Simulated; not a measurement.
Reaction (formal exchange of groups at the Sn–B bond): `[BH2][SnH2][CH3]` + `CCOC#N` → `CC[O][SnH2][CH3]` + `BC#N`

Program: an electronic-structure code. Geometries: PBE0-D4/def2-TZVP. ΔE: electronic, gas phase. CCSD(T)/CBS is the MP2 limit (def2-TZVPP, def2-QZVPP) plus CCSD(T) − MP2 in def2-TZVPP, frozen cores. This one scheme is used for every species. Elements past krypton have def2 core potentials. For Sn outer-core shells are correlated without core-valence functions, which leaves a few kJ/mol of doubt a bond. Each species was taken in one conformer, which may not be the lowest.

`[BH2][SnH2][CH3]`:

```xyz
10

B    -0.855    0.407    1.859
Sn    0.353    0.687   -0.016
C     0.283   -0.990   -1.353
H    -1.524   -0.567    2.035
H    -0.847    1.242    2.713
H     1.995    1.000    0.375
H    -0.214    2.071   -0.858
H     0.682   -1.877   -0.860
H    -0.748   -1.187   -1.649
H     0.874   -0.786   -2.246
```

`CCOC#N`:

Cartesian coordinates in Å:
```
C -1.088 -0.112 -0.277
C 0.199 0.649 -0.427
O 1.006 0.586 0.788
C 1.440 -0.579 1.090
N 1.847 -1.619 1.387
H -1.667 -0.025 -1.199
H -1.685 0.286 0.545
H -0.899 -1.172 -0.095
H 0.810 0.270 -1.249
H 0.038 1.716 -0.564
```

`CC[O][SnH2][CH3]`:

Z-matrix (Å, degrees):
```
C
C 1 1.511
H 1 1.092 2 110.3
H 1 1.093 2 110.8 3 120.3
H 1 1.092 2 110.3 3 -119.5
O 2 1.406 1 109.2 3 59.7
H 2 1.102 1 109.4 3 -178.5
H 2 1.102 1 109.4 3 -62.0
Sn 6 1.972 2 119.7 1 180.0
C 9 2.124 6 103.1 2 -179.9
H 9 1.714 6 107.0 2 59.4
H 9 1.714 6 107.0 2 -59.1
H 10 1.090 9 110.7 6 -179.3
H 10 1.090 9 109.2 6 -59.0
H 10 1.090 9 109.3 6 60.4
```

`BC#N`:

```xyz
5

B    -0.101   -0.072   -0.597
C     0.151    0.108    0.893
N     0.343    0.246    2.022
H    -0.991   -0.778   -0.947
H     0.598    0.497   -1.371
```

| species | MP2/def2-QZVPP energy (Eh) |
| --- | --- |
| `[BH2][SnH2][CH3]` | -280.80260 |
| `CCOC#N` | -246.88126 |
| `CC[O][SnH2][CH3]` | -409.09407 |
| `BC#N` | -118.65168 |

Task: Work out ΔE.

Result: ΔE = (-409.09407) + (-118.65168) − (-280.80260) − (-246.88126) = -0.06189 Eh = -162.5 kJ/mol. CCSD(T)/CBS gives -158.8 kJ/mol.

Largest T1 diagnostic among the species: 0.014.

Wall times of runs on species here (5 to 15 atoms): PBE0-D4/def2-TZVPP single point (4 runs), 0.7 to 16 s each on 2 threads, plus one NVIDIA H100 GPU for one of the runs; PBE0-D4/def2-TZVP relaxation (4 runs), 5.5 to 60 s each on 2 threads, plus one NVIDIA H100 GPU for one of the runs; CCSD(T)/def2-QZVPP single point, 22 s on 2 threads; PBE0-D4/def2-TZVP vibrational analysis (3 runs), 11 s to 2.4 min each on 2 threads. They ran on various AMD EPYC and Arm Neoverse processors (where recorded). Some hosts and some GPUs were shared, and the program was a development build.
